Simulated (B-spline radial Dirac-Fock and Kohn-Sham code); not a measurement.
Level of theory: Dirac-Fock (average of configuration) total-energy differences with a finite nucleus, the Breit interaction including its frequency dependence, and self-energy and vacuum-polarisation corrections; a B-spline atomic structure program. Free neutral atoms.

**Question.** Order these X-ray lines by photon energy, lowest first.
A. Fr Mβ
B. Pd Lγ2
C. Zr Lβ4
D. Rn Mα1
E. Bi Mα1
F. Bi Mβ

**Answer.** C (2190.3 eV), E (2425.2 eV), F (2528.0 eV), D (2663.5 eV), A (2873.2 eV), B (3552.0 eV).

Values without a named source are computed, but for edge energies of neutral atoms, which are taken from tables.
